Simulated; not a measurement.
Relaxation of CH$_{5}$GaO$_{2}$ (9 atoms, charge 0, multiplicity 1), to a largest force component of 0.015 eV/Å in at most 40 steps.

These are results of an electronic-structure code, RHF/def2-SVP, not measurements.

```xyz
9
Properties=species:S:1:pos:R:3
C -0.147 1.567 -0.574
O 0.203 0.206 -0.734
Ga 0.829 -0.983 -1.815
O 1.275 -0.606 -3.441
H 0.757 2.181 -0.629
H -0.640 1.750 0.385
H -0.827 1.852 -1.382
H 0.871 -2.277 -1.047
H 1.641 -1.088 -4.177
```

Question: Where does it end, and by what steps?

Answer: The forces met the threshold. After 5 steps the energy has fallen by 0.287 eV; H8 moved furthest, 0.33 Å.

```json
{"step": "0", "energy less start (eV)": "0.0000", "largest force component (eV/Å)": "1.994", "accepted": "yes"}
{"step": "1", "energy less start (eV)": "-0.1823", "largest force component (eV/Å)": "0.748", "accepted": "yes"}
{"step": "2", "energy less start (eV)": "-0.2365", "largest force component (eV/Å)": "0.443", "accepted": "yes"}
{"step": "3", "energy less start (eV)": "-0.2799", "largest force component (eV/Å)": "0.216", "accepted": "yes"}
{"step": "4", "energy less start (eV)": "-0.2856", "largest force component (eV/Å)": "0.080", "accepted": "yes"}
{"step": "5", "energy less start (eV)": "-0.2867", "largest force component (eV/Å)": "0.008", "accepted": "yes"}
```

```xyz
9
Properties=species:S:1:pos:R:3
C -0.103 1.519 -0.661
O 0.160 0.163 -0.526
Ga 0.797 -1.013 -1.671
O 1.152 -0.366 -3.282
H 0.817 2.109 -0.724
H -0.662 1.866 0.211
H -0.698 1.742 -1.552
H 1.009 -2.493 -1.248
H 1.491 -0.924 -3.962
```

Time of the run: 18 s on 1 CPU thread of a shared host.
